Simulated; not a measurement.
Values are calculated unless marked as measured or tabulated.
Ta2.25+, configuration [Xe] 4f14 5d(up 2, down 0.75) (fractional occupations, a model configuration).

Code: a radial shooting solver on a logarithmic mesh with Libxc functionals. Model: scalar-relativistic Kohn-Sham, BLYP, spin-polarised, spherical densities, finite nucleus; Fermi nuclear charge, rms radius 5.3507 fm.

Energy parts (hartree):
total: -15602.1856
kinetic: 17137.2763
electron-nucleus: -38478.8183
Hartree: 6054.8797
exchange-correlation: -315.5233

Orbitals (lengths in bohr, moments of r in powers of bohr; <r^-3> diverges for s and p1/2; r(90%) holds 90 % of the orbital's charge):
orbital	occ.	eigenvalue (hartree)	<r>	<r^-3>	r(90%)	<r^4>
1s up	1	-2475.886	0.01867	-	0.0340	6.206e-07
1s down	1	-2475.886	0.01867	-	0.0340	6.206e-07
2s up	1	-425.9758	0.07896	-	0.122	0.00009385
2s down	1	-425.9740	0.07896	-	0.122	0.00009385
2p up	3	-373.4858	0.07056	18750	0.115	0.00007324
2p down	3	-373.4843	0.07056	18750	0.115	0.00007324
3s up	1	-98.09868	0.2048	-	0.300	0.003465
3s down	1	-98.09831	0.2048	-	0.300	0.003465
3p up	3	-82.48060	0.2049	4158	0.306	0.003713
3p down	3	-82.48015	0.2049	4158	0.306	0.003713
3d up	5	-64.22818	0.1856	537.6	0.288	0.002875
3d down	5	-64.22707	0.1856	537.6	0.288	0.002875
4s up	1	-20.53133	0.4588	-	0.659	0.08204
4s down	1	-20.52984	0.4588	-	0.659	0.08204
4p up	3	-15.40619	0.4877	960.2	0.709	0.1094
4p down	3	-15.40481	0.4877	960.1	0.709	0.1094
4d up	5	-8.84001	0.5231	105.7	0.785	0.1634
4d down	5	-8.83832	0.5231	105.7	0.785	0.1632
4f up	7	-1.58533	0.6399	17.26	1.07	0.6839
4f down	7	-1.58091	0.6379	17.31	1.07	0.6680
5s up	1	-3.36636	1.100	-	1.58	2.741
5s down	1	-3.34825	1.098	-	1.58	2.714
5p up	3	-2.13254	1.291	132.7	1.89	5.505
5p down	3	-2.10816	1.287	134.0	1.88	5.453
5d up	2	-0.78041	1.951	6.701	3.01	34.88
5d down	0.75	-0.75103	1.967	6.676	3.05	36.84

The highest occupied level is 5d down at -20.436 eV. The density falls to 0.001 e/bohr^3 at r = 3.67 bohr. The spin density at the nucleus is -5.107 e/bohr^3 (1s -0.021, 2s -0.342, 3s 0.077, 4s 0.356, 5s -5.177). Summed over all electrons, <r^2> = 39.73 bohr^2, which gives a Langevin (diamagnetic) susceptibility term of -31.5 x 10^-6 cm^3/mol. Spin moment in Bohr magnetons: 1.25.

The calculation behind this took 0.39 s of wall time on one thread (processor not recorded).
